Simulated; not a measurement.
Reactions of GaH4NS2 (`[NH2][Ga]([SH])[SH]`).

Calculated with an electronic-structure code (gas phase, PBE0-D4/def2-TZVP geometries, no zero-point term in ΔE). CCSD(T)/CBS is the MP2 limit (def2-TZVPP, def2-QZVPP) plus CCSD(T) − MP2 in def2-TZVPP, frozen cores. This one scheme is used for every species, atoms too. Functionals use def2-TZVPP. No spin–orbit coupling; open shells (•) take unrestricted orbitals. Spin–orbit coupling would lower the free atoms: a little for S; clearly for Ga. Elements past krypton have def2 core potentials. For Br, Ga, Ge, Nb outer-core shells are correlated without core-valence functions, so the limit isn't a true one: a few kJ/mol of doubt a bond, and 10 to 20 or more in all where bonds break to atoms. Scalar relativity is left out up to krypton. Each species was taken in one conformer, which may not be the lowest.

```
                                                                                                     reaction  CCSD/CBS(def2) (kJ/mol)  HF/CBS(def2) (kJ/mol)  ωB97M-V (kJ/mol)  PBE-D4 (kJ/mol)  CCSD(T)/CBS(def2) (kJ/mol)
                                                      `[NH2][Ga]([SH])[SH]` + H–F → `[F][Ga]([SH])[SH]` + NH₃                      -42                    -64               -53              -53                         -41
`[NH2][Ga]([SH])[SH]` + `[NH]=[Nb]([NH2])([NH2])[OH]` → `[OH][Ga]([SH])[SH]` + `[NH]=[Nb]([NH2])([NH2])[NH2]`                       44                     45                42               38                          42
                                                     `[NH2][Ga]([SH])[SH]` + H₂S → `[SH][Ga]([SH])[SH]` + NH₃                      -50                    -48               -53              -60                         -52
                                                     `[NH2][Ga]([SH])[SH]` + HBr → `[SH][Ga]([SH])[Br]` + NH₃                      -93                   -103               -96              -98                         -93
                                           `[NH2][Ga]([SH])[SH]` + `F[SiH3]` → `[NH2][Ga]([SH])[SiH2]F` + H₂S                       76                     91                74               60                          76
                                                    `[NH2][Ga]([SH])[SH]` + HCl → `[NH2][Ga]([SH])[Cl]` + H₂S                      -33                    -47               -35              -28                         -31
                               `[NH2][Ga]([SH])[SH]` + `NC[S][GeH3]` → `[NH2][Ga]([NH2])[SH]` + `SC[S][GeH3]`                       42                     52                49               52                          41
                                                               `[NH2][Ga]([SH])[SH]` → Ga• + 4 H• + N• + 2 S•                     2382                   1628              2426             2449                        2429
              `[NH2][Ga]([SH])[SH]` + `F[SiH]([SiH3])O[SiH3]` → `[F][Ga]([SH])[SH]` + `N[SiH]([SiH3])O[SiH3]`                       43                     39                32               27                          42
                                                     `[NH2][Ga]([SH])[SH]` + H₂O → `[OH][Ga]([SH])[SH]` + NH₃                      -14                    -22               -20              -22                         -15
```

Largest T1 diagnostic: 0.020, for `[NH]=[Nb]([NH2])([NH2])[NH2]`.

Wall-clock times of runs on species here (2 to 14 atoms): PBE-D4/def2-TZVPP single point (21 runs), 0.2 to 3.9 s each on 2 to 4 threads, plus one NVIDIA H100 GPU for 2 of the runs; B97M-V/def2-TZVPP single point (18 runs), 0.45 to 13 s each on 2 to 4 threads, plus one NVIDIA H100 GPU for one of the runs; CCSD(T)/def2-QZVPP single point (7 runs), 0.75 to 13 s each on 2 threads; MP2/def2-QZVPP single point (14 runs), 4 to 30 s each on 2 to 4 threads, plus one NVIDIA H100 GPU for 3 of the runs; PBE0-D4/def2-TZVP relaxation (21 runs), 0.6 to 78 s each on 2 to 4 threads, plus one NVIDIA H100 GPU for 3 of the runs; PBE0-D4/def2-TZVP vibrational analysis (18 runs), 0.8 s to 3.5 min each on 2 to 4 threads, plus one NVIDIA H100 GPU for one of the runs. They ran on various AMD EPYC, Arm Neoverse and Intel Xeon processors (where recorded). Some hosts and some GPUs were shared with other jobs. The program was a development build.
